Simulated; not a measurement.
C3H7BS can be A, `B1CCCS1`, or B, `BCC(C)=S`.

Gas-phase electronic energies from the program, PBE0-D4/def2-TZVP geometries. CBS: MP2 limit from def2 TZ/QZ plus the TZ coupled-cluster correction, frozen cores. DFT in def2-TZVPP. One conformer a species, not always the lowest.

A:

```xyz
12

B     0.2162   -1.5737    0.1680
C    -0.7195   -0.4441    0.7274
C    -0.0775    0.8904    0.3443
C     0.5666    0.7399   -1.0257
S     1.2828   -0.9425   -1.0948
H     0.2487   -2.7244    0.4785
H    -1.6955   -0.5629    0.2315
H    -0.9219   -0.5238    1.7985
H     0.7021    1.1319    1.0734
H    -0.7892    1.7216    0.3431
H    -0.1673    0.8173   -1.8318
H     1.3544    1.4702   -1.2124
```

B:

Z-matrix (Å, degrees):
```
C
C 1 1.488
B 1 1.562 2 115.0
H 1 1.093 2 111.7 3 -127.4
H 1 1.107 2 110.6 3 114.2
S 2 1.622 1 121.8 3 103.0
C 2 1.492 1 115.6 3 -75.5
H 3 1.195 1 118.8 2 -165.0
H 3 1.196 1 121.6 2 17.6
H 7 1.095 2 110.2 1 50.6
H 7 1.087 2 111.7 1 173.0
H 7 1.096 2 109.3 1 -66.0
```

Task: Which is lower in electronic energy at CCSD(T)/CBS, and by how much? (Best estimate.)

Result: The calculation gave: A, by 46.4 kcal/mol.

Task: Give E(B) − E(A) in kcal/mol with ωB97M-V, r2SCAN-D4, PBE0-D4, HF/def2-TZVPP, PBE-D4, CCSD(T)/def2-TZVPP, MP2/def2-TZVPP. (Best estimate.)

Result: the program gave: ωB97M-V 46.9, r2SCAN-D4 47.2, PBE0-D4 49.9, HF/def2-TZVPP 41.2, PBE-D4 47.5, CCSD(T)/def2-TZVPP 46.3, MP2/def2-TZVPP 48.0. None reverses the order clearly.

Largest T1 diagnostic: 0.015.

From PBE to PBE0 (25 % exact exchange), in def2-TZVPP and without D4, E(B) − E(A) moves by +2.5 kcal/mol. In def2-TZVPP, CCSD(T) changes the Hartree–Fock value by +5.0 kcal/mol (the triples alone add −0.1 kcal/mol) and MP2 changes it by +6.8 kcal/mol.

Wall-clock times of runs on species here (12 atoms): PBE-D4/def2-TZVPP single point (2 runs), 2.8 to 3.1 s each; PBE0-D4/def2-TZVPP single point (2 runs), 3 to 3.5 s each; r2SCAN-D4/def2-TZVPP single point (2 runs), 5.5 to 6 s each; wB97M-V/def2-TZVPP single point (2 runs), 14 s each; PBE0-D4/def2-TZVP relaxation (2 runs), 20 to 52 s each; CCSD(T)/def2-TZVPP single point (2 runs), 3 to 3.1 min each. They ran on 4 threads of Arm Neoverse V1. The hosts were shared, so the times are rough. The program was a development build.
